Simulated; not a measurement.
The same ligand exchange along the group B, Al, Ga, In.

Gas-phase electronic energies from the program, PBE0-D4/def2-TZVP geometries. CBS: MP2 limit from def2 TZ/QZ plus the TZ coupled-cluster correction, frozen cores. This one scheme is used for every species. Elements past krypton have def2 core potentials. For Ga, In outer-core shells are correlated without core-valence functions, which leaves a few kJ/mol of doubt a bond. Scalar relativity is left out up to krypton. One conformer a species, not always the lowest.

Problem. Order these by ΔE at CCSD(T)/CBS, lowest first. (Estimate.)
A. `CB(Cl)Cl` + `N=C=O` → `O=C=NB(Cl)Cl` + CH₄
B. `[CH3][In]([Cl])[Cl]` + `N=C=O` → `O=C=[N][In]([Cl])[Cl]` + CH₄
C. `[CH3][Ga]([Cl])[Cl]` + `N=C=O` → `O=C=[N][Ga]([Cl])[Cl]` + CH₄
D. `[CH3][Al]([Cl])[Cl]` + `N=C=O` → `O=C=[N][Al]([Cl])[Cl]` + CH₄

Solution. D (-134.3 kJ/mol), A (-86.9 kJ/mol), C (-69.0 kJ/mol), B (-59.8 kJ/mol).

Largest T1 diagnostic: 0.018, for `N=C=O`.

Wall-clock times of runs on species here: PBE0-D4/def2-TZVP vibrational analysis (10 runs), 1.7 s to 1.9 min each. They ran on 2 to 4 threads of Arm Neoverse V1 or Arm Neoverse V2 (where recorded). Some shared hosts; development build.
